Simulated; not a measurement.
Question: Coulomb parameter of the 5f shell of the fermium ion Fm+ in the model configuration [Rn] 5f10 6d2 7s1, as a second difference U = [E(n + 0.5) + E(n - 0.5) - 2 E(n)] / (0.5)^2 with all orbitals relaxed. "Bare": the charge of the atom changes with n. "Screened": the 6d shell takes up the change at fixed total charge, which measures U(5f,5f) + U(6d,6d) - 2 U(5f,6d). Calculated with a radial shooting solver on a logarithmic mesh with Libxc functionals: scalar-relativistic Kohn-Sham, PBE, spin-unpolarised, spherical densities, finite nucleus; Fermi nuclear charge, rms radius 5.89 fm (estimated from 0.836 A^(1/3) + 0.57 fm). Estimate both.

Answer: U(bare) = 13.467 eV, U(screened by 6d) = 3.484 eV, against the Slater integral F0(5f,5f) = 23.829 eV with frozen orbitals.

Time and hardware: 5 timed runs behind this took 0.19 s of wall time each, on one thread (processor not recorded).
